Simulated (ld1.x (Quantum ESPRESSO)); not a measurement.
uranium: what ld1.x (Quantum ESPRESSO) 7.5 does with a changed input

Command:

```bash
ld1.x < U.in > U.out
```

Input:

```
&input
   title='U', zed=92., rel=0, dft='PBE', iswitch=3, beta=0.95,
   config='[Rn] 5f3 6d1 7s2 7p0',
   nld=4, rlderiv=4.05, eminld=-5.0, emaxld=5.0, deld=0.02
 /
 &inputp
   pseudotype=2, tm=.true., lloc=1,
   nlcc=.false.,
   file_pseudopw='U.UPF', file_wfcaegen='ae.wfc', file_wfcncgen='nc.wfc', file_beta='beta', file_chi='chi'
 /
4
6S  1  0   2.00   0.00  2.30  2.30  0.0
6D  3  2   1.00   0.00  3.75  3.75  0.0
5F  4  3   3.00   0.00  1.15  1.15  0.0
6P  2  1   6.00   0.00  3.25  3.25  0.0
 &test
   configts(1)='5f3 6s2 6p6 6d1 7s2 7p0'
 /
```

This is an input that runs to its end, with one change: mixing beta=0.95.

How does the run end?

The program runs through. The occupied levels of the test differ from the all-electron ones by at most 0.00935 Ry (unchanged input: 0.00935 Ry).

```

       Warning: n=3, l=1 expected 1 nodes, found 0
       Setting wfc to zero for this iteration
       (This warning will only be printed once per wavefunction)

     Computing logarithmic derivative in   4.04298
     Computing the partial wave expansion
     R is outside the sphere for l=    0 j= 0.00
       no projector for channel:   1
     R is outside the sphere for l=    2 j= 0.00
     R is outside the sphere for l=    3 j= 0.00

     ---------------------- Testing the pseudopotential ----------------------

     U

     atomic number is 92.00   valence charge is 14.00
     dft =PBE   lsd =0 sic =0 latt =0  beta=0.95 tr2=1.0E-14
     mesh =1291 r(mesh) =  99.80432 xmin = -7.00 dx = 0.01250

     n l     nl             e AE (Ry)        e PS (Ry)    De AE-PS (Ry)
     4 3     5F   1( 3.00)       -0.72255       -0.72255       -0.00000
     1 0     6S   1( 2.00)       -2.64160       -2.64160        0.00000
     2 1     6P   1( 6.00)       -1.63737       -1.63737        0.00000
     3 2     6D   1( 1.00)       -0.27654       -0.27654        0.00000
     2 0     7S   1( 2.00)       -0.25241       -0.26175        0.00935  !
     3 1     7P   1( 0.00)       -0.10466       -0.10466        0.00000

     eps = 1.3E-16  iter = 16

     Etot =  -51336.835708 Ry,  -25668.417854 Ha, -698473.232550 eV
     Etotps =  -100.062048 Ry,     -50.031024 Ha,   -1361.413515 eV

     Ekin =      53.517506 Ry,      26.758753 Ha,     728.142762 eV
     Encl =    -197.781181 Ry,     -98.890591 Ha,   -2690.950059 eV
     Ehrt =      85.512214 Ry,      42.756107 Ha,    1163.452937 eV
     Ecxc =     -11.759203 Ry,      -5.879602 Ha,    -159.992108 eV
     Epseu=     -29.551383 Ry,     -14.775691 Ha,    -402.067047 eV

     ---------------------- End of pseudopotential test ----------------------
```

Cost: of two timed runs behind this, the shorter took 0.88 s of wall time and the longer 3.3 s, on one thread (processor not recorded).
